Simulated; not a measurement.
`ClC[SiH2][TeH]` and `ClC[SiH2][GeH3]` differ in one atom or group.

PBE0-D4/def2-TZVP geometries, multiplicity 1. Each molecule was computed in one conformer, which needn't be the lowest.

Elements past krypton have def2 core potentials. Scalar relativity is left out up to krypton. Spin–orbit coupling is left out; it splits and shifts lone-pair levels of the heavy atoms by tenths of an eV.

```
                                          property  `ClC[SiH2][TeH]`
                HOMO energy (PBE0/def2-TZVPP) / eV             -6.70
               LUMO energy (B3LYP/def2-TZVPP) / eV             -1.01
                LUMO energy (PBE0/def2-TZVPP) / eV             -0.79
    size of the dipole moment (PBE/def2-TZVPP) / D              1.10
size of the dipole moment (ωB97M-V/def2-TZVPP) / D              1.05
  size of the dipole moment (B3LYP/def2-TZVPP) / D              1.11
```

**Question.** Give the same properties after the change, and the shifts. (Best estimate.)

**Answer.** The program gave:
```csv
property,`ClC[SiH2][GeH3]`,shift
HOMO energy (PBE0/def2-TZVPP) / eV,-8.13,-1.43
LUMO energy (B3LYP/def2-TZVPP) / eV,-0.35,0.66
LUMO energy (PBE0/def2-TZVPP) / eV,-0.13,0.66
size of the dipole moment (PBE/def2-TZVPP) / D,1.45,0.35
size of the dipole moment (ωB97M-V/def2-TZVPP) / D,1.55,0.50
size of the dipole moment (B3LYP/def2-TZVPP) / D,1.55,0.44
```

With PBE0 the HOMO falls by 1.43 eV and the LUMO rises by 0.66 eV, so the gap widens by about 2.09 eV. PBE moves the HOMO by -1.15 eV and ωB97M-V by -1.49 eV. Dipoles are sizes alone; their direction can turn.

B3LYP here is the variant with VWN-RPA as its local correlation; programs differ in this.

Positive LUMOs are unbound, so they and the gaps depend on the basis.

Wall times of runs on species here (9 to 11 atoms): PBE0-D4/def2-TZVPP single point (2 runs), 3.1 to 4.4 s each; wB97M-V/def2-TZVPP single point (2 runs), 12 to 16 s each; PBE0-D4/def2-TZVP relaxation (2 runs), 28 to 36 s each. They ran on 4 threads of Arm Neoverse V1. The hosts were shared with other jobs. The program was a development build.
